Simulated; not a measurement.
`CC(C)(C(=O)c1ccccc1)S(C)(=O)=O` with charge -1. The state is a doublet with charge -1. Geometry PBE0-D4/def2-SVP; atoms count from 1.

Cartesian coordinates in Å:
```
C -2.5731 -0.9406 0.5072
C -1.4068 -0.0371 0.1144
C -1.6896 0.5778 -1.2543
C -0.0832 -0.7910 0.3191
O -0.1004 -1.7158 1.1937
C 1.1133 -0.5273 -0.4470
C 1.4511 0.6723 -1.1387
C 2.6394 0.7890 -1.8452
C 3.5708 -0.2579 -1.8926
C 3.2869 -1.4248 -1.1634
C 2.1079 -1.5524 -0.4518
S -1.4546 1.4074 1.2842
C -1.0240 0.7036 2.8737
O -0.3862 2.3505 0.9174
O -2.8264 1.9446 1.3944
H -2.3286 -1.4890 1.4253
H -3.4988 -0.3575 0.6208
H -2.7131 -1.6905 -0.2875
H -2.7183 0.9693 -1.2834
H -1.0084 1.3953 -1.5095
H -1.5809 -0.2054 -2.0195
H 0.8139 1.5488 -1.0349
H 2.8628 1.7364 -2.3487
H 4.5048 -0.1556 -2.4518
H 4.0092 -2.2486 -1.1555
H 1.8860 -2.4504 0.1284
H -0.7215 1.5617 3.4881
H -1.9147 0.2162 3.2874
H -0.2174 -0.0288 2.7298
```

The highest occupied level of the relaxed charge -1 doublet lies above zero (up to 0.60 eV). By energy differences its removal costs 0.69 eV (each at its own geometry, to the charge 0 singlet, at PBE0-D4/def2-SVP); self-interaction error and the lack of diffuse functions both raise the level.

Q: Estimate the Mulliken populations from the PBE0/def2-SVP orbitals of the program.

A: 
| atom | charge (e) | spin (α − β) |
| --- | --- | --- |
| C1 | 0.05 | 0.00 |
| C2 | -0.52 | -0.02 |
| C3 | 0.08 | 0.00 |
| C4 | 0.13 | 0.34 |
| O5 | -0.42 | 0.28 |
| C6 | -0.03 | -0.04 |
| C7 | -0.06 | 0.18 |
| C8 | -0.04 | -0.11 |
| C9 | -0.06 | 0.27 |
| C10 | -0.02 | -0.11 |
| C11 | -0.04 | 0.18 |
| S12 | 0.73 | 0.03 |
| C13 | -0.09 | 0.00 |
| O14 | -0.51 | 0.00 |
| O15 | -0.53 | 0.01 |
| H16 | 0.05 | 0.00 |
| H17 | 0.03 | 0.00 |
| H18 | 0.02 | 0.00 |
| H19 | 0.02 | 0.00 |
| H20 | 0.04 | 0.00 |
| H21 | 0.04 | 0.00 |
| H22 | 0.01 | -0.01 |
| H23 | -0.03 | 0.00 |
| H24 | -0.04 | -0.01 |
| H25 | -0.03 | 0.00 |
| H26 | -0.02 | -0.01 |
| H27 | 0.06 | 0.00 |
| H28 | 0.06 | 0.00 |
| H29 | 0.12 | 0.00 |
Mulliken values and Mayer orders depend strongly on the basis.

Q: Where does the spin sit?

A: Summed by element: C 0.69, O 0.30, S 0.03, H -0.02, of 1 unpaired in all. Largest on single atoms: C4 0.34, O5 0.28, C9 0.27.

Q: And the Mayer bond orders between bonded heavy atoms (over 0.3)?

A: C1–C2 1.01 (1.53 Å); C2–C3 1.00 (1.53 Å); C2–C4 0.83 (1.54 Å); C2–S12 0.81 (1.86 Å); C4–O5 1.73 (1.27 Å); C4–C6 1.21 (1.45 Å); C6–C7 1.26 (1.43 Å); C6–C11 1.28 (1.43 Å); C7–C8 1.47 (1.39 Å); C8–C9 1.33 (1.40 Å); C9–C10 1.31 (1.40 Å); C10–C11 1.44 (1.38 Å); S12–C13 0.87 (1.79 Å); S12–O14 1.62 (1.47 Å); S12–O15 1.59 (1.48 Å).
